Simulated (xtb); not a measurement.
xtb input (GFN1-xTB):

```bash
xtb mol.xyz --gfn 1 --sp --chrg -1 --uhf 0
```
mol.xyz:
```
4

Si     0.10725614    -0.16236848     0.52794214
F     -0.37054100     1.41778715     0.20037954
F      1.30399675    -0.24843199    -0.65226300
F     -1.10029864    -0.91678197    -0.36935988
```

Output:

```
           -------------------------------------------------
          |                Calculation Setup                |
           -------------------------------------------------

           -------------------------------------------------
          |                 G F N 1 - x T B                 |
           -------------------------------------------------

        Reference                      10.1021/acs.jctc.7b00118
      * Hamiltonian:
        H0-scaling (s, p, d)           1.850000    2.250000    2.000000
        zeta-weighting                 0.000000
      * Dispersion:
        s8                             2.400000
        a1                             0.630000
        a2                             5.000000
        s9                             0.000000
      * Repulsion:
        kExp                           1.500000
        rExp                           1.000000
      * Coulomb:
        alpha                          2.000000
        third order                    atomic
        anisotropic                    false
      * Halogen bond correction:
        rad-scale                      1.300000
        damping                        0.440000

          ...................................................
          :                      SETUP                      :
          :.................................................:
          :  # basis functions                  22          :
          :  # atomic orbitals                  21          :
          :  # shells                            9          :
          :  # electrons                        26          :
          :  # halogen bonds                     0          :
          :  max. iterations                   250          :
          :  Hamiltonian                  GFN1-xTB          :
          :  restarted?                      false          :
          :  GBSA solvation                  false          :
          :  PC potential                    false          :
          :  electronic temp.          300.0000000     K    :
          :  accuracy                    1.0000000          :
          :  -> integral cutoff          0.2500000E+02      :
          :  -> integral neglect         0.1000000E-07      :
          :  -> SCF convergence          0.1000000E-05 Eh   :
          :  -> wf. convergence          0.2000000E-04 e    :
          :  Broyden damping             0.4000000          :
          :  net charge                         -1          :
          :  unpaired electrons                  0          :
          ...................................................

 iter      E             dE          RMSdq      gap      omega  full diag
   1    -17.6532526 -0.176533E+02  0.637E+00    5.73       0.0  T
   2    -17.6879689 -0.347163E-01  0.343E+00    5.64       1.0  T
   3    -17.6881528 -0.183901E-03  0.127E+00    5.58       1.0  T
   4    -17.6881669 -0.141100E-04  0.126E-01    5.56       1.0  T
   5    -17.6881691 -0.218740E-05  0.146E-02    5.57       3.4  T
   6    -17.6881697 -0.544028E-06  0.668E-04    5.57      74.9  T
   7    -17.6881697 -0.146940E-08  0.488E-06    5.57   10252.7  T
   8    -17.6881697 -0.710543E-13  0.555E-07    5.57   90031.4  T

   *** convergence criteria satisfied after 8 iterations ***

         #    Occupation            Energy/Eh            Energy/eV
      -------------------------------------------------------------
         1        2.0000           -0.5459200             -14.8552
       ...           ...                  ...                  ...
         7        2.0000           -0.2726499              -7.4192
         8        2.0000           -0.2611187              -7.1054
         9        2.0000           -0.2611187              -7.1054
        10        2.0000           -0.2435092              -6.6262
        11        2.0000           -0.2427979              -6.6069
        12        2.0000           -0.2427979              -6.6069
        13        2.0000           -0.1139139              -3.0998 (HOMO)
        14                          0.0906742               2.4674 (LUMO)
        15                          0.0906742               2.4674
        16                          0.3048654               8.2958
        17                          0.3984882              10.8434
        18                          0.4195642              11.4169
       ...                                ...                  ...
        21                          0.8999254              24.4882
      -------------------------------------------------------------
                  HL-Gap            0.2045880 Eh            5.5671 eV
             Fermi-level           -0.0116198 Eh           -0.3162 eV

 SCC (total)                   0 d,  0 h,  0 min,  0.003 sec
 SCC setup                      ...        0 min,  0.000 sec (  2.740%)
 Dispersion                     ...        0 min,  0.000 sec (  1.181%)
 classical contributions        ...        0 min,  0.000 sec (  0.487%)
 integral evaluation            ...        0 min,  0.001 sec ( 23.883%)
 iterations                     ...        0 min,  0.001 sec ( 37.989%)
 molecular gradient             ...        0 min,  0.001 sec ( 29.080%)
 printout                       ...        0 min,  0.000 sec (  4.328%)

         :::::::::::::::::::::::::::::::::::::::::::::::::::::
         ::                     SUMMARY                     ::
         :::::::::::::::::::::::::::::::::::::::::::::::::::::
         :: total energy             -17.671210208021 Eh    ::
         :: gradient norm              0.007139081100 Eh/a0 ::
         :: HOMO-LUMO gap              5.567123532369 eV    ::
         ::.................................................::
         :: SCC energy               -17.688169666011 Eh    ::
         :: -> electrostatic           0.214260941712 Eh    ::
         :: repulsion energy           0.017600022093 Eh    ::
         :: dispersion energy         -0.000640564103 Eh    ::
         :: halogen bond corr.         0.000000000000 Eh    ::
         :: add. restraining           0.000000000000 Eh    ::
         :: total charge              -1.000000000000 e     ::
         :::::::::::::::::::::::::::::::::::::::::::::::::::::

           -------------------------------------------------
          |                Property Printout                |
           -------------------------------------------------

    * Orbital Energies and Occupations

         #    Occupation            Energy/Eh            Energy/eV
      -------------------------------------------------------------
         1        2.0000           -0.5459200             -14.8552
         2        2.0000           -0.5459200             -14.8552
         3        2.0000           -0.5417307             -14.7412
         4        2.0000           -0.2969821              -8.0813
         5        2.0000           -0.2758190              -7.5054
         6        2.0000           -0.2758190              -7.5054
         7        2.0000           -0.2726499              -7.4192
         8        2.0000           -0.2611187              -7.1054
         9        2.0000           -0.2611187              -7.1054
        10        2.0000           -0.2435092              -6.6262
        11        2.0000           -0.2427979              -6.6069
        12        2.0000           -0.2427979              -6.6069
        13        2.0000           -0.1139139              -3.0998 (HOMO)
        14                          0.0906742               2.4674 (LUMO)
        15                          0.0906742               2.4674
        16                          0.3048654               8.2958
        17                          0.3984882              10.8434
        18                          0.4195642              11.4169
Note: The following floating-point exceptions are signalling: IEEE_DENORMAL
normal termination of xtb
        19                          0.4195642              11.4169
        20                          0.8999254              24.4882
        21                          0.8999254              24.4882
      -------------------------------------------------------------
                  HL-Gap            0.2045880 Eh            5.5671 eV
             Fermi-level           -0.0116198 Eh           -0.3162 eV

  Mulliken/CM5 charges         n(s)   n(p)   n(d)
     1Si    0.11485  0.05924   1.530  1.595  0.760
     2F    -0.37162 -0.35308   1.801  5.570  0.000
     3F    -0.37162 -0.35308   1.801  5.570  0.000
     4F    -0.37162 -0.35308   1.801  5.570  0.000

Wiberg/Mayer (AO) data.
largest (>0.10) Wiberg bond orders for each atom

 ---------------------------------------------------------------------------
     #   Z sym  total        # sym  WBO       # sym  WBO       # sym  WBO
 ---------------------------------------------------------------------------
     1  14 Si   3.170 --     4 F    1.057     2 F    1.057     3 F    1.057
     2   9 F    1.093 --     1 Si   1.057
     3   9 F    1.093 --     1 Si   1.057
     4   9 F    1.093 --     1 Si   1.057
 ---------------------------------------------------------------------------

Topologies differ in total number of bonds
Writing topology from bond orders to xtbtopo.mol

 dipole moment from electron density (au)
     X       Y       Z
  -0.0351   0.0532  -0.1730  total (Debye):    0.469

           -------------------------------------------------
          | TOTAL ENERGY              -17.671210208021 Eh   |
          | GRADIENT NORM               0.007139081100 Eh/α |
          | HOMO-LUMO GAP               5.567123532369 eV   |
           -------------------------------------------------

------------------------------------------------------------------------
------------------------------------------------------------------------
 total:
 SCF:
```

It need not be the lowest isomer of its formula. Whether it binds its extra electron was not tested at this geometry.
